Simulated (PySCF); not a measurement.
**Pa⁸⁴⁺: ionisation energy**

Pa⁸⁴⁺ [He] 2s2 2p3 [2p1/2^2 2p3/2^1, M_J = 3/2] → Pa⁸⁵⁺ [He] 2s2 2p2 [2p1/2^2, M_J = 0], as a difference of total energies. Calculation: PySCF 2.14, in an even-tempered Gaussian basis (16 s from 82 bohr⁻², ratio 2.4; 13 p from 110 bohr⁻², ratio 2.4; 5 d from 350 bohr⁻², ratio 2.6; 4 f from 520 bohr⁻², ratio 2.6); the two-component X2C-1e Hamiltonian. Correlated levels: nothing frozen; the 20 highest virtual spinors dropped. "Screened" scales the spin-orbit matrix elements by Boettger's factors to mimic the two-electron term; Breit and QED terms are absent.

```json
{"method": "GHF (spin-free)", "ionisation energy (eV)": "27083.4"}
{"method": "GMP2 (spin-free)", "ionisation energy (eV)": "27083.9"}
{"method": "GHF (screened spin-orbit)", "ionisation energy (eV)": "25995.3"}
{"method": "GMP2 (screened spin-orbit)", "ionisation energy (eV)": "25995.9"}
```

For this ion Breit and QED terms and the two-electron picture change, all absent here, outweigh the correlation shift from GHF to GMP2.

The spin-free rows relax to the high-spin LS determinant and lack the spin-orbit shift.

The labels give the starting determinants; with spin-orbit coupling the two ends relaxed to ⟨J²⟩ = 3.75, ⟨L²⟩ = 2.66, ⟨S²⟩ = 1.45 and ⟨J²⟩ = 0.00, ⟨L²⟩ = 1.33, ⟨S²⟩ = 1.33.

For comparison: 25970 ± 200 eV (theoretical estimate listed by NIST; NIST Atomic Spectra Database, ionization energies).
